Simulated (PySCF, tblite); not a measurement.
Isomers of [C6H7OS]- (charge -1). Method: GFN2-xTB as coded in tblite; computed harmonic values from a numerical Hessian at the method's own geometry, unscaled. Errors from tens to a few hundred cm⁻¹ against measured bands are possible. One conformer each.

Electronic energies: PBE0/pcSseg-1 single points on the GFN2-xTB geometries (PySCF, gas phase).

```
             SMILES  electronic energy, lowest = 0 (kcal/mol)
    CCc1ccc([S-])o1                                       5.8
    CCc1ccc([O-])s1                                       2.0
    Cc1csc([O-])c1C                                       0.0
C#CC(=S)C(C)(C)[O-]                                      81.1
```

Task: How do GFN2-xTB zero-point energies change the relative energies?

Result: 
```json
{"SMILES": "Cc1csc([O-])c1C", "ZPE (kcal/mol)": "69.7", "of it from modes above 1550 cm⁻¹": "34.6", "electronic (kcal/mol)": "0.0", "with ZPE, lowest = 0 (kcal/mol)": "0.0", "lowest mode (cm⁻¹)": "113", "rings": "1"}
{"SMILES": "CCc1ccc([O-])s1", "ZPE (kcal/mol)": "70.3", "of it from modes above 1550 cm⁻¹": "34.7", "electronic (kcal/mol)": "2.0", "with ZPE, lowest = 0 (kcal/mol)": "2.5", "lowest mode (cm⁻¹)": "46", "rings": "1"}
{"SMILES": "CCc1ccc([S-])o1", "ZPE (kcal/mol)": "71.2", "of it from modes above 1550 cm⁻¹": "32.6", "electronic (kcal/mol)": "5.8", "with ZPE, lowest = 0 (kcal/mol)": "7.3", "lowest mode (cm⁻¹)": "34", "rings": "1"}
{"SMILES": "C#CC(=S)C(C)(C)[O-]", "ZPE (kcal/mol)": "66.8", "of it from modes above 1550 cm⁻¹": "33.7", "electronic (kcal/mol)": "81.1", "with ZPE, lowest = 0 (kcal/mol)": "78.2", "lowest mode (cm⁻¹)": "18", "rings": "0"}
```

The zero-point energies span 4.4 kcal/mol, from `C#CC(=S)C(C)(C)[O-]` to `CCc1ccc([S-])o1`. The order is unchanged.

Task: And how do the electronic energies of GFN2-xTB itself compare?

Result: `Cc1csc([O-])c1C` 3.0; `CCc1ccc([O-])s1` 5.8; `CCc1ccc([S-])o1` 0.0; `C#CC(=S)C(C)(C)[O-]` 81.6 kcal/mol, lowest = 0. Against the energies above, taken from the same isomer `Cc1csc([O-])c1C`, the largest difference is 8.8 kcal/mol.

Task: What do entropy and thermal enthalpy add at 298.15 K and 1 bar (rigid rotor, harmonic oscillator, one conformer each)?

Result: 
```csv
SMILES,point group,symmetry number,S (cal/(mol K)),H − H(0) (kcal/mol),ZPE + H − H(0) − TS (kcal/mol)
Cc1csc([O-])c1C,Cs,1,90.1,6.02,48.9
CCc1ccc([O-])s1,C1,1,90.0,5.77,49.2
CCc1ccc([S-])o1,C1,1,90.0,5.62,50.0
```

Not tabulated: `C#CC(=S)C(C)(C)[O-]` (lowest mode only 18 cm⁻¹).

Wall time of the runs with 15 atoms in the input, where recorded: PBE0/pcSseg-1 NMR shielding in PySCF (4 runs), 24 to 56 s each. They ran on one thread of Arm Neoverse N1 or Arm Neoverse V1 (where recorded). Some hosts were shared with other jobs.
